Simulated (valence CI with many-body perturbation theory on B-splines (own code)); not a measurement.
**Og77+: E2, M1 decay**

Calculated by valence CI with perturbative core correlation (CI+MBPT): five valence electrons over a frozen Dirac-Fock core [Kr], radial functions for each j: 7 s, 7 p, 8 d, 6 f, 4 g, 1 h, with the one-electron correlation potential Σ1, the two-electron term Σ2, the three-electron term Σ3, Breit, model QED; selected CI, second order for the rest (own B-spline code, finite nucleus).

No measured spectrum was set against this ion. As an estimate, large intervals hold to a few tenths of a per cent, small ones and those within an open d or f shell to about a per cent. The list stops below the first excitations out of the core. Only levels of the ground parity were solved; by the run's estimate the other parity begins above the list, which can be wrong where configurations are misplaced. The start configuration was taken from a lighter ion of the sequence.

Lines 1 to 13 of 13 in falling wavelength, among levels below 2232800 cm⁻¹, chosen from the decays that carry over 1 % of a level's rate. Wavelengths and rates use the calculated energies. Electric multipoles are in the length gauge, E1 and E2 with the static RPA response of the core. Weak lines are less certain than strong ones. Lines between different terms over intervals too small for the method are left out, as are lines whose strength nearly cancels. The highest levels of a list are the least certain. Branching is blank where the lifetime is uncertain.

Levels are named by their leading jj configuration (3d3/2^4 stands for four electrons in 3d with j = 3/2), which in mixed levels can hold well under half, so a name can repeat and another be missing. Letters in brackets count levels of one name in rising energy.

```
λ vac (nm)                        Upper                        Lower  Type   A (s⁻¹)  Branch %
     903.0     (4d3/2^3 4d5/2^2) J=11/2  (4d3/2^3 4d5/2^2) J=7/2 [a]    E2  6.43e-08          
     107.3      (4d3/2^3 4d5/2^2) J=1/2  (4d3/2^3 4d5/2^2) J=3/2 [a]    M1  1.12e+04       3.0
     73.15  (4d3/2^3 4d5/2^2) J=5/2 [b]  (4d3/2^3 4d5/2^2) J=5/2 [a]    M1  1.21e+04       1.1
     6.410  (4d3/2^3 4d5/2^2) J=5/2 [a]        (4d3/2^4 4d5/2) J=5/2    M1  1.03e+08     100.0
     6.153  (4d3/2^3 4d5/2^2) J=7/2 [a]        (4d3/2^4 4d5/2) J=5/2    M1  4.32e+07      99.6
     6.103  (4d3/2^3 4d5/2^2) J=3/2 [a]        (4d3/2^4 4d5/2) J=5/2    M1  8.57e+07     100.0
     5.985      (4d3/2^3 4d5/2^2) J=9/2        (4d3/2^4 4d5/2) J=5/2    E2  1.27e+05      99.3
     5.894  (4d3/2^3 4d5/2^2) J=5/2 [b]        (4d3/2^4 4d5/2) J=5/2    M1  6.89e+05      61.5
     5.894  (4d3/2^3 4d5/2^2) J=5/2 [b]        (4d3/2^4 4d5/2) J=5/2    E2  4.17e+05      37.3
     5.817  (4d3/2^3 4d5/2^2) J=7/2 [b]        (4d3/2^4 4d5/2) J=5/2    M1  1.71e+06      99.5
     5.775      (4d3/2^3 4d5/2^2) J=1/2        (4d3/2^4 4d5/2) J=5/2    E2  3.63e+05      97.0
     5.432  (4d3/2^3 4d5/2^2) J=3/2 [b]        (4d3/2^4 4d5/2) J=5/2    M1  3.83e+06      94.3
     5.432  (4d3/2^3 4d5/2^2) J=3/2 [b]        (4d3/2^4 4d5/2) J=5/2    E2  2.08e+05       5.1
```

Time and hardware: the calculation behind this needed 1.9 min on one thread of Intel Xeon Platinum 8375C (Ice Lake). The host was shared, so the time is rough.
